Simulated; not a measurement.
Program: an electronic-structure code. Geometries: PBE0-D4/def2-TZVP. ΔE: electronic, gas phase. CCSD(T)/CBS is the MP2 limit (def2-TZVPP, def2-QZVPP) plus CCSD(T) − MP2 in def2-TZVPP, frozen cores. This one scheme is used for every species. DFT in def2-TZVPP. B3LYP here is the variant with VWN-RPA as its local correlation; programs differ in this. Each species was taken in one conformer, which may not be the lowest.

`CB(F)[SiH2][AlH2]` + H–F → `CB(F)[SiH2]F` + `[AlH3]`  (cleavage of the Si–Al bond)

| level | ΔE (kcal/mol) | difference from CCSD(T)/CBS |
| --- | --- | --- |
| PBE-D4 | -19.5 | 5.3 |
| r2SCAN-D4 | -24.2 | 0.6 |
| PBE0-D4 | -20.9 | 3.9 |
| B3LYP-D4 | -26.5 | -1.7 |
| B2PLYP | -27.8 | -3.0 |
| r2SCAN | -24.5 | 0.3 |
| B3LYP | -27.9 | -3.1 |
| CCSD/def2-TZVPP | -26.1 | -1.3 |
| CCSD(T)/def2-TZVPP | -24.7 | 0.1 |
| MP2/CBS(def2) | -26.2 | -1.4 |
| CCSD(T)/CBS | -24.8 | 0 |

Largest T1 diagnostic among the species: 0.014.

In def2-TZVPP, CCSD(T) changes the Hartree–Fock value by +9.4 kcal/mol (the triples alone add +1.4 kcal/mol) and MP2 changes it by +8.0 kcal/mol. From PBE to PBE0 (25 % exact exchange), in def2-TZVPP and without D4, ΔE moves by −1.4 kcal/mol. The D4 term adds +1.4 kcal/mol with B3LYP and +0.8 kcal/mol with PBE0; it sums over pairs of atoms, weighted by their polarisabilities, and B3LYP, whose exchange is more repulsive, gets the larger term.

CCSD(T)/CBS has its own doubt, a few kJ/mol and more with outer-core shells, so smaller differences from it don't rank the levels.

Wall-clock times of runs on species here (2 to 12 atoms): PBE-D4/def2-TZVPP single point (4 runs), 0.2 to 2.4 s each; PBE0-D4/def2-TZVP relaxation (4 runs), 0.76 s to 2 min each. They ran on 2 to 4 threads of Arm Neoverse V2 or Intel Xeon Platinum 8488C (where recorded). Some hosts were shared, so the times are rough. The program was a development build.
